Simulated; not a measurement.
Species: neutral radium. Configuration: [Rn] 7s2.

Calculated with a radial shooting solver on a logarithmic mesh with Libxc functionals: scalar-relativistic Kohn-Sham, PBEsol, spin-unpolarised, spherical densities, point nucleus.

Energy parts (eV):
part                       energy
total                  -679414.05
kinetic                 786056.34
electron-nucleus      -1709599.85
Hartree                 255830.15
exchange-correlation    -11700.68

Orbitals (lengths in bohr, moments of r in powers of bohr; r(max) is where P^2 peaks; r(90%) holds 90 % of the orbital's charge):
orbital  occ.  eigenvalue (eV)   <1/r>       <r^4>  r(90%)    r(max)
1s          2        -104209.8   113.8   2.468e-07  0.0268  0.008774
2s          2        -19151.56   26.77  0.00003454  0.0954   0.05163
2p          6        -16130.74   22.83  0.00003025  0.0922   0.04364
3s          2        -4750.436   9.892    0.001225   0.232    0.1459
3p          6        -3902.278   8.771    0.001421   0.241    0.1476
3d         10        -3117.530   8.180    0.001093   0.226    0.1204
4s          2        -1165.080   4.297     0.02550   0.492    0.3258
4p          6        -887.6911   3.815     0.03490   0.533    0.3464
4d         10        -592.1007   3.443     0.04486   0.570    0.3503
4f         14        -272.5382   3.086     0.05762   0.606    0.3079
5s          2        -242.4390   1.894      0.5043    1.03    0.6883
5p          6        -159.5615   1.634      0.8451    1.18    0.7651
5d         10         -69.1821   1.322       1.979    1.46    0.8814
6s          2         -35.0288  0.7802       14.25    2.39     1.516
6p          6         -16.6039  0.6125       37.78    3.05     1.833
7s          2          -3.3072  0.2643       964.6    6.87     4.072

The highest occupied level is 7s at -3.307 eV. The density falls to 0.001 e/bohr^3 at r = 5.51 bohr.

The calculation behind this took 0.18 s (wall time) on one thread (processor not recorded).
